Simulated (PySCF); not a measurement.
A mixed set of molecules. Theory: TDDFT CAM-B3LYP/def2-SVPD, vertical, gas phase, core orbitals frozen in the response (PySCF 2.14.0, density-fitted response routines). Geometries: GFN2-xTB; one conformer of each isolated species. Triplets are in the Tamm–Dancoff approximation. 'Strongest' means the level of largest summed f among the lowest 8 singlets; it needn't be the same kind of state in each. Ions are computed without counter-ions or solvent.

Task: Rank by computed lowest singlet excitation energy, highest first.
A. `c1ncc[n+](c1)C`
B. `C[C+](C)CF`
C. `CCCP1CCC1`
D. `[H]/P=C(\C)C(C)(C)C`
E. `C=PC(C)(C)CC`
F. `N[SiH](N)N[SiH2]O`

Result: F (6.53 eV), C (5.73 eV), B (5.33 eV), D (4.77 eV), E (4.47 eV), A (3.88 eV).

```
             SMILES  S1 (eV)  HOMO (eV)  gap (eV)  f (strongest)  LUMO (eV)  α (au)    S1 mainly
  N[SiH](N)N[SiH2]O     6.53      -8.62      9.53           0.05       0.91    76.8    H→L (78%)
          CCCP1CCC1     5.73      -7.63      8.98           0.07       1.36    95.4    H→L (88%)
         C[C+](C)CF     5.33     -17.07      9.25           0.24      -7.81    46.8  H-1→L (94%)
[H]/P=C(\C)C(C)(C)C     4.77      -8.05      7.91           0.26      -0.14    98.8  H-1→L (97%)
       C=PC(C)(C)CC     4.47      -8.47      8.24           0.21      -0.23    98.2    H→L (97%)
       C[n+]1ccncc1     3.88     -14.39      7.95           0.60      -6.44    64.0    H→L (98%)
```

H and L stand for HOMO and LUMO.

Mean S1 by what the SMILES shows (count): single bonds only 5.86 eV (3); a double or triple bond but no aromatic ring 4.62 eV (2).

Time and hardware: 6 timed runs behind this (TDDFT CAM-B3LYP/def2-SVPD; inputs of 13 to 20 atoms) needed 39 s to 2 min of wall time each (median 53 s), on one thread of Arm Neoverse V1 or Intel Xeon at 2.5 GHz (where recorded). Some hosts were shared with other jobs.
